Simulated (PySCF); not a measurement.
A PySCF script (with the pyscf-properties extension) for the NMR shieldings of `C[CH2][GeH2][C](F)(F)OCF`, C₄H₉F₃GeO, on a GFN2-xTB geometry:

```python
import basis_set_exchange as bse
import numpy as np
from pyscf import gto, dft
from pyscf.prop import nmr

atoms = """
C    -2.720448   -0.593756    0.133691
C    -1.986535    0.493560   -0.643859
Ge   -0.133192    0.777047    0.009029
C     0.993534   -0.659054   -0.861652
F     0.293675   -1.812724   -0.912996
F     1.180584   -0.305751   -2.181814
O     2.218977   -0.991780   -0.317584
C     3.072836    0.063344   -0.168297
F     2.578015    0.945034    0.777250
H    -3.723525   -0.736698   -0.263829
H    -2.188745   -1.540908    0.067199
H    -2.804775   -0.322175    1.184964
H    -1.946448    0.227941   -1.701817
H    -2.535428    1.433493   -0.574044
H     0.004073    0.619672    1.494325
H     0.461496    2.084656   -0.441166
H     4.021213   -0.325942    0.212240
H     3.205935    0.650360   -1.088057
"""
names = dict.fromkeys(["C", "Ge", "F", "O", "H"], "pcSseg-1")
basis = {el: gto.basis.parse(bse.get_basis(n, elements=[el], fmt="nwchem")) for el, n in names.items()}
mol = gto.M(atom=atoms, basis=basis, charge=0, verbose=0)
mf = dft.RKS(mol, xc="PBE0")
mf.grids.level = 2
mf.grids.alignment = dft.numint.BLKSIZE   # the property module wants whole blocks of grid points
mf.conv_tol = 1e-9
mf.kernel()

calc = nmr.RKS(mf)   # GIAO
C = mf.mo_coeff
Co = C[:, mf.mo_occ > 0]
resp = mf.gen_response(singlet=True, hermi=2)
def vind(x):   # induced exchange potential for any number of trial vectors
    d = np.einsum("pi,xij,qj->xpq", C, 2 * x.reshape(-1, C.shape[1], Co.shape[1]), Co, optimize=True)
    return np.einsum("xpq,pi,qj->xij", resp(d - d.transpose(0, 2, 1)), C, Co, optimize=True).ravel()
mo1, _ = nmr.rhf.solve_mo1(calc, with_cphf=vind)
sigma = calc.kernel(mo1)
for i, s in enumerate(sigma):   # ppm
    w = np.linalg.eigvalsh((s + s.T) / 2)
    print("%2d %-2s iso %8.1f  s11 %8.1f  s22 %8.1f  s33 %8.1f" % (i, mol.atom_pure_symbol(i), w.mean(), *w))
```

Task: What does it print?

Result: 
```
 0 C  iso    173.7  s11    163.9  s22    169.5  s33    187.8
 1 C  iso    177.5  s11    171.8  s22    175.4  s33    185.4
 2 Ge iso   1444.4  s11   1353.9  s22   1430.5  s33   1548.7
 3 C  iso     46.6  s11     35.2  s22     49.6  s33     55.1
 4 F  iso    266.3  s11    165.6  s22    298.4  s33    334.9
 5 F  iso    256.9  s11    171.2  s22    235.6  s33    363.8
 6 O  iso    165.0  s11    111.8  s22    147.9  s33    235.3
 7 C  iso     84.8  s11     58.4  s22     79.9  s33    116.0
 8 F  iso    346.1  s11    248.9  s22    347.4  s33    442.1
 9 H  iso     30.3  s11     25.0  s22     27.2  s33     38.6
10 H  iso     30.2  s11     24.3  s22     30.9  s33     35.4
11 H  iso     30.6  s11     25.9  s22     28.9  s33     37.1
12 H  iso     30.3  s11     25.8  s22     29.1  s33     36.1
13 H  iso     30.7  s11     24.9  s22     29.0  s33     38.3
14 H  iso     27.5  s11     20.6  s22     24.2  s33     37.7
15 H  iso     27.4  s11     20.5  s22     23.6  s33     38.1
16 H  iso     25.9  s11     21.0  s22     25.3  s33     31.4
17 H  iso     25.9  s11     21.9  s22     25.8  s33     30.0
```

These numbers come from an equivalent density-fitted implementation of the same equations, which agrees with the script to about 0.01 ppm for H and up to a few tenths of a ppm for heavy atoms, so last digits may differ.

Relativistic effects, spin–orbit coupling among them, are left out; they matter for Ge and for the light atoms bonded to it.

Size and cost of the density-fitted run: 222 basis functions, 84 s wall time on 1 thread of an Arm Neoverse N1, shared host; peak memory 0.94 GiB.
